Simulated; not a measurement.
Program: an electronic-structure code.

input.yaml

```yaml
accuracy: low
crystal:
  lattice:
    - [6.573138, 0.0, 0.0]
    - [0.0, 6.573138, 0.0]
    - [0.0, 0.0, 6.573138]
  atoms:
    - { symbol: O, position: [0.60176738, 0.7136645, 0.23825543] }
    - { symbol: H, position: [0.61410847, 0.70160632, 0.08816088] }
    - { symbol: H, position: [0.72849929, 0.69882703, 0.31512173] }
    - { symbol: O, position: [0.63255304, 0.61196393, 0.82586391] }
    - { symbol: H, position: [0.45503464, 0.64592162, 0.7552896] }
    - { symbol: H, position: [0.6425295, 0.48066344, 0.89083945] }
    - { symbol: O, position: [-0.02954793, 0.22062477, 0.59950814] }
    - { symbol: H, position: [0.03657709, 0.16712731, 0.48606609] }
    - { symbol: H, position: [-0.03325348, 0.36729678, 0.56167994] }
    - { symbol: O, position: [0.91528855, 0.02401351, 0.96906146] }
    - { symbol: H, position: [0.9908647, 0.10150605, 0.86001656] }
    - { symbol: H, position: [0.84376471, -0.07285606, 0.89254802] }
    - { symbol: O, position: [0.28018759, 0.28785345, 0.00424333] }
    - { symbol: H, position: [0.30637845, 0.22648689, 0.13766622] }
    - { symbol: H, position: [0.34914378, 0.41419233, 0.00535894] }
    - { symbol: O, position: [0.57865938, 0.09887888, 0.3809037] }
    - { symbol: H, position: [0.6287387, 0.17309247, 0.49653112] }
    - { symbol: H, position: [0.6980695, 0.07077985, 0.28937661] }
    - { symbol: O, position: [0.95683284, 0.6073547, 0.5769464] }
    - { symbol: H, position: [1.0971868, 0.60469973, 0.63239348] }
    - { symbol: H, position: [0.83397853, 0.59535303, 0.67663243] }
    - { symbol: O, position: [1.13366781, 0.92116737, 0.31371565] }
    - { symbol: H, position: [1.0629733, 0.96129339, 0.18240538] }
    - { symbol: H, position: [1.03123767, 0.84387849, 0.38441194] }
    - { symbol: Li, position: [0.37496662, 0.84933254, 0.45052166] }
    - { symbol: O, position: [0.30514925, 0.71267727, 0.69712442] }
    - { symbol: H, position: [0.22301338, 0.76104703, 0.81592645] }
basis:
  ecutwfc: 420.0
kpoints:
  mp_grid: { grid: [1, 1, 1] }
hamiltonian:
  xc: pbe
  dispersion: d3bj
scf:
  occupations: { method: fermi_dirac, width: 0.02 }
  lower_state_search: "off"
  max_iter: 2
md:
  timestep: 0.75
  n_steps: 25
  ensemble: nvt_nose_hoover
  temperature: 500.0
  initial_velocities: maxwell_boltzmann
  seed: 498099
  nose_hoover: { tau: 100.0, chain_length: 5 }
  masses: [{ species: H, mass: 2.014 }]
```

Launched with:

```bash
$ dft run input.yaml --threads 1 --pin off --max-ram 3072MiB --backend cpu --events-out ev --progress --plain --runs-dir out
```

Task: What does the program answer?

Result: The run did not converge.

```
[...]
Error: did not converge after 2 iterations: dr2 = 4.58e-3 (threshold 2.70e-8), under the density mixer `msr1`, which `scf.mixing.algorithm: auto` chose by the deck's other keys (type `scf.mixing.algorithm: msr1` to keep it); raise `scf.max_iter`, which need not help a stalled SCF, or adjust the mixing (`scf.mixing`) or, under a smearing, its width (`scf.occupations.width`, in either direction: another width is another result); this run sums exchange and correlation on more points than the dense …
```

Cost: the run behind this (27 atoms in its input, 2 SCF iterations) lasted 0.85 s of wall time on one thread of AMD EPYC 7R13 (Zen 3), with a peak memory of 0.38 GiB. The host was shared, and the program was a development build.
